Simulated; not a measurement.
The gradient vanishes at this geometry of C2H5Si (charge +1) (point group Cs).

```xyz
8

C      0.4151     0.0624     0.1135
Si    -1.3309     0.4002    -0.3826
C      1.5778    -0.3481     0.4495
H     -2.0644     1.0526     0.7275
H     -1.4491    -1.1165    -0.3645
H     -1.3764     0.9695    -1.7500
H      1.8503    -1.4097     0.5598
H      2.3776     0.3896     0.6467
```
Charge +1, spin multiplicity 1.

Task: Minimum or saddle, according to PBE-D3(BJ)/def2-TZVP, restricted as run?

Result: Minimum. Harmonic wavenumbers (cm⁻¹): 135, 225, 310, 354, 576, 618, 687, 785, 799, 817, 885, 1190, 1778, 2052, 2224, 2260, 2985, 3052. The finite-difference Hessian keeps the D3 coordination weights fixed. Another start of this set ends 32.7 kcal/mol lower at this level (bonds 1 C–C, 3 C–H, 1 C–Si, 2 H–Si; Cs).
